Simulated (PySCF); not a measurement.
Consider `C[Si](C)(C)C#P` (C4H9PSi). Numbering: `[CH3:1][Si:2]([CH3:3])([CH3:4])[C:5]#[P:6]`

Computed at ωB97X-D3(BJ)/ma-def2-TZVP // PBE0-D3(BJ)/def2-SVP with PySCF (density fitting, grid level 2). The prefix ma- adds one diffuse s and one diffuse p function on all atoms but H. Zero-point and thermal terms (298.15 K, 1 bar) come from unscaled PBE0-D3(BJ)/def2-SVP harmonic frequencies, with soft modes damped to free rotors in the entropy.

**Question.** What are the vertical and the adiabatic ionisation energy for forming the radical cation?

**Answer.** 9.78 eV vertical and 9.49 eV adiabatic, the latter with zero-point energy.

**Question.** Where does the unpaired spin of the relaxed radical cation sit?

**Answer.** C1 (methyl carbon) 0.47, P6 (phosphorus) 0.42 (intrinsic atomic orbital populations). This structure is symmetry-broken (see the note below).

**Question.** What oxidation potential follows in DMF (IEF-PCM), given that Fc+/Fc comes at 4.54 V absolute with this functional and basis?

**Answer.** In the gas phase ΔG of oxidation is 9.424 eV, and solvation is -8.8 kJ/mol for the parent and -209.1 kJ/mol for the product, so the absolute potential is 7.35 V, or 2.81 V against Fc+/Fc. Fc+/Fc in DMF, 4.54 V, is ωB97X-D3(BJ)/ma-def2-TZVP on PBE0-D3(BJ)/def2-SVP structures with GFN2-xTB thermal terms. Benchmark calculations put it near 5.0 V in acetonitrile and DMSO, so it is about 0.5 V low, and the value against it can read up to that much too high. The solvent is electrostatics only, on gas-phase structures; the absolute scale refers to an electron at rest in vacuum.

**Question.** How far is −ε(HOMO) from the vertical value by ΔSCF?

**Answer.** −ε(HOMO) = 9.96 eV, which is 0.18 eV above the ΔSCF value.

Known limits: C1 and C3 are equivalent in the parent, but the relaxed radical cation is symmetry-broken (C3v to Cs), as a Jahn-Teller-type distortion or an artefact of the method; its spin populations, distances and adiabatic value belong to that structure.

Run time: a run of the PySCF calculation behind this (15 atoms in its input) took 27 min of wall time on one thread of Arm Neoverse V2, with a peak memory of 1.5 GiB. The host was shared, so the time is rough.
